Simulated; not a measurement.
Ds I, 110 electrons, occupied as [Rn] 5f14 6d9 7s1 (a chosen configuration; the ground configuration is not known). All-electron calculation, scalar-relativistic Kohn-Sham, PBE, spin-polarised, spherical densities, finite nucleus; open shells are filled with parallel spins first (spin-orbit coupling, left out, can overturn this in heavy ions); Fermi nuclear charge, rms radius 6.05 fm (estimated from 0.836 A^(1/3) + 0.57 fm). Program: a radial shooting solver on a logarithmic mesh with Libxc functionals.

Unscreened Slater integrals over Kohn-Sham orbitals (hartree). They are taken over the spin-up orbitals.

integral,value
"F0(6d,6d)",0.46885
"F2(6d,6d)",0.24222
"F4(6d,6d)",0.15961
"F0(6d,7s)",0.38530
"G2(6d,7s)",0.14182
"F0(6d,6p)",0.55636
"F2(6d,6p)",0.26052
"G1(6d,6p)",0.28486
"G3(6d,6p)",0.17831
"F0(6d,5f)",0.60093
"F2(6d,5f)",0.16722
"F4(6d,5f)",0.081246
"G1(6d,5f)",0.056889
"G3(6d,5f)",0.050225
"G5(6d,5f)",0.040245
"F0(7s,7s)",0.34289
"F0(7s,6p)",0.42239
"G1(7s,6p)",0.045051
"F0(7s,5f)",0.44132
"G3(7s,5f)",0.016955
"F0(6p,6p)",0.73053
"F2(6p,6p)",0.39974
"F0(6p,5f)",0.85732
"F2(6p,5f)",0.34699
"G2(6p,5f)",0.17118
"G4(6p,5f)",0.13548
"F0(5f,5f)",1.2003
"F2(5f,5f)",0.61075
"F4(5f,5f)",0.40667
"F6(5f,5f)",0.30200

Derived for the open shells (J is the average intra-shell exchange parameter used in DFT+U). 6d: Racah B = F2/49 - 5 F4/441 = 0.003134 hartree, C = 35 F4/441 = 0.01267 hartree, C/B = 4.04, F4/F2 = 0.659, J = (F2 + F4)/14 = 0.02870 hartree.

The run behind this took 0.79 s of wall time on one thread of Intel Xeon Platinum 8259CL. The host was shared, so the time is rough.
